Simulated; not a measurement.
Program: an electronic-structure code. Geometries: PBE0-D4/def2-TZVP. ΔE: electronic, gas phase. CCSD(T)/CBS is the MP2 limit (def2-TZVPP, def2-QZVPP) plus CCSD(T) − MP2 in def2-TZVPP, frozen cores. DFT in def2-TZVPP. Each species was taken in one conformer, which may not be the lowest.

Consider the cleavage of the Si–Si bond: `CS[SiH2][SiH2]N` + silanol → `N[SiH2]O[SiH3]` + `CS[SiH3]`.

| level | ΔE (kJ/mol) |
| --- | --- |
| PBE0-D4 | -109.8 |
| ωB97M-V | -130.6 |
| MP2/def2-TZVPP | -134.5 |
| MP2/CBS(def2) | -132.2 |

(1) What does CCSD(T)/CBS give? (Estimate.)

Largest T1 diagnostic among the species: 0.011.

Answers

(1) The program gave: -127.8 kJ/mol. The listed levels differ from it by 18.0, -2.8, -6.7, -4.4 kJ/mol.

In def2-TZVPP, CCSD(T) changes the Hartree–Fock value by +33.0 kJ/mol (the triples alone add +5.0 kJ/mol) and MP2 changes it by +28.5 kJ/mol. The D4 term adds +8.7 kJ/mol with B3LYP and +5.1 kJ/mol with PBE0; it sums over pairs of atoms, weighted by their polarisabilities, and B3LYP, whose exchange is more repulsive, gets the larger term. From PBE to PBE0 (25 % exact exchange), in def2-TZVPP and without D4, ΔE moves by −8.6 kJ/mol.

B3LYP here is the variant with VWN-RPA as its local correlation; programs differ in this.

CCSD(T)/CBS has its own doubt, a few kJ/mol and more with outer-core shells, so smaller differences from it don't rank the levels.

Wall-clock times of runs on species here (6 to 14 atoms): PBE0-D4/def2-TZVPP single point (4 runs), 1 to 2 s each on 2 to 4 threads, plus one NVIDIA H100 GPU for one of the runs; PBE0-D4/def2-TZVP vibrational analysis (3 runs), 22 to 83 s each on 2 to 4 threads. They ran on AMD EPYC 7R13 or Arm Neoverse V2 (where recorded). Some hosts and some GPUs were shared, and the program was a development build.
